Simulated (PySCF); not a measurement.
# Relativistic effects on the NMR shieldings of `InChI=1S/C2H3NTe/c3-1-2-4/h4H,2H2`

Geometry:
```json
{"atom": "N1", "x (Å)": "0.431", "y (Å)": "2.185", "z (Å)": "0.863"}
{"atom": "C2", "x (Å)": "-0.025", "y (Å)": "1.154", "z (Å)": "0.596"}
{"atom": "C3", "x (Å)": "-0.587", "y (Å)": "-0.130", "z (Å)": "0.245"}
{"atom": "Te4", "x (Å)": "0.891", "y (Å)": "-1.733", "z (Å)": "0.183"}
{"atom": "H5", "x (Å)": "-1.090", "y (Å)": "-0.081", "z (Å)": "-0.729"}
{"atom": "H6", "x (Å)": "-1.321", "y (Å)": "-0.444", "z (Å)": "1.001"}
{"atom": "H7", "x (Å)": "1.737", "y (Å)": "-0.983", "z (Å)": "-1.038"}
```

Level of theory for the GIAO shieldings: PBE0/pcJ-1 (dyall-v2z on Te), isolated molecule, Gaussian nuclear model, structure from PBE0-D3(BJ)/def2-SVP (PySCF integrals, density fitting).

Equivalent atoms are averaged.

Isotropic shieldings, Schrödinger Hamiltonian:
```json
{"atoms": "Te4", "σ (ppm)": "2782"}
{"atoms": "N1", "σ (ppm)": "-44.8"}
{"atoms": "C2", "σ (ppm)": "60.8"}
{"atoms": "C3", "σ (ppm)": "189.0"}
{"atoms": "H5/H6", "σ (ppm)": "29.10"}
{"atoms": "H7", "σ (ppm)": "27.73"}
```

Problem. How do these values change with scalar relativity and with spin–orbit coupling?

Solution. 
| atoms | place against the nearest atom past Zn | scalar change | spin change | σ, full (ppm) |
| --- | --- | --- | --- | --- |
| Te4 | itself | -150 | +1155 | 3788 |
| N1 | 3 bonds away | -0.5 | +2.6 | -42.8 |
| C2 | 2 bonds away | -0.3 | +0.4 | 60.8 |
| C3 | bonded | -2.8 | +31.4 | 217.6 |
| H5/H6 | 2 bonds away | -0.03 | -0.54 | 28.53 |
| H7 | bonded | -0.13 | +7.70 | 35.30 |

Scalar change: spin-free X2C less non-relativistic. Spin change: spin–orbit X2C less spin-free X2C; at a heavy nucleus it also holds the spin-dependent field terms, which shield all compounds of the element alike (a few ppm at F already). Among H and C the largest spin change is at C3 (bonded): shielded by 31.4 ppm, so its chemical shift falls against a spin-free estimate.

Problem. How much does spin–orbit coupling lower the total energy, and what happens to the HOMO–LUMO gap?

Solution. With screened-nuclear spin–orbit coupling the energy falls by 29.6 eV, nearly all of it in the cores of the heavy atoms; the gap goes from 5.12 to 5.13 eV.

Cost: 3 timed runs behind this (PBE0/pcJ-1 Te:dyall-v2z NMR shielding; inputs of 7 atoms) needed 33 s to 2.2 min of wall time each, on one thread of Arm Neoverse V1. The hosts were shared with other jobs.
